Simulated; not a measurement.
The numbers below are computed, except where a source is named.
All-electron atom: Fr LXXXI in [He] 2s2 2p3.

Code: a radial shooting solver on a logarithmic mesh with Libxc functionals. Model: scalar-relativistic Kohn-Sham, exchange-only LDA, spin-polarised, spherical densities, point nucleus; open shells are filled with parallel spins first (spin-orbit coupling, left out, can overturn this in heavy ions).

Energy parts (eV):
| part | energy |
|---|---|
| total | -362090.94 |
| kinetic | 447567.45 |
| electron-nucleus | -821399.63 |
| Hartree | 14890.47 |
| exchange | -3149.23 |

Orbitals (lengths in bohr, moments of r in powers of bohr; <r^-3> diverges for s and p1/2):
orbital  occ.  eigenvalue (eV)       <r^4>  <r^-3>      <r^2>      <r>
1s up       1        -110790.4   2.593e-07       -  0.0003041  0.01477
1s down     1        -110715.7   2.587e-07       -  0.0003037  0.01476
2s up       1        -27025.07  0.00003252       -   0.004352  0.06060
2s down     1        -26906.83  0.00003276       -   0.004367  0.06070
2p up       3        -24270.75  0.00002685   40350   0.003713  0.05521
2p down     0        -24136.27  0.00002715   40210   0.003731  0.05534

The highest occupied level is 2p up at -24271 eV. Summed over all electrons, <r^2> = 0.02046 bohr^2, which gives a Langevin (diamagnetic) susceptibility term of -0.0162 x 10^-6 cm^3/mol. The density falls to 0.001 e/bohr^3 at r = 0.26 bohr.

The calculation behind this took 0.07 s (wall time) on one thread (processor not recorded).
